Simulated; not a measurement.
Reactions of F₃In (`[F][In]([F])[F]`).

Isolated molecules relaxed with PBE0-D4/def2-TZVP; ΔE leaves out vibrations. CBS: MP2 limit from def2 TZ/QZ plus the TZ coupled-cluster correction, frozen cores. This one scheme is used for every species. DFT in def2-TZVPP. Elements past krypton have def2 core potentials. For Br, Ga, I, In outer-core shells are correlated without core-valence functions, which leaves a few kJ/mol of doubt a bond. Scalar relativity is left out up to krypton. One conformer a species, not always the lowest.

```json
{"reaction": "`[F][In]([F])[F]` + `C=CCI` → `[F][In]([F])[I]` + `C=CCF`", "CCSD(T)/CBS(def2) (kJ/mol)": "-57"}
{"reaction": "`[F][In]([F])[F]` + `[Cl][Al]([Cl])[Br]` → `[F][In]([F])[Cl]` + `[F][Al]([Cl])[Br]`", "CCSD(T)/CBS(def2) (kJ/mol)": "-87"}
{"reaction": "`[F][In]([F])[F]` + `C[NH][GaH2]` → `C[NH][In]([F])[F]` + `[F][GaH2]`", "CCSD(T)/CBS(def2) (kJ/mol)": "?"}
{"reaction": "`[F][In]([F])[F]` + HCl → `[F][In]([F])[Cl]` + H–F", "CCSD(T)/CBS(def2) (kJ/mol)": "-69"}
```

**Question.** Fill in the missing values. (An estimate is asked.)

**Answer.** The calculation gave: `[F][In]([F])[F]` + `C[NH][GaH2]` → `C[NH][In]([F])[F]` + `[F][GaH2]`: -14.9 kJ/mol.

Largest T1 diagnostic: 0.018, for `[F][In]([F])[F]`.

Wall-clock times of runs on species here (2 to 9 atoms): PBE0-D4/def2-TZVPP single point (12 runs), 0.15 to 5 s each; PBE0-D4/def2-TZVP vibrational analysis (11 runs), 1.2 s to 2.3 min each. They ran on 2 to 4 threads of various AMD EPYC, Arm Neoverse and Intel Xeon processors (where recorded). Some hosts were shared, and the program was a development build.
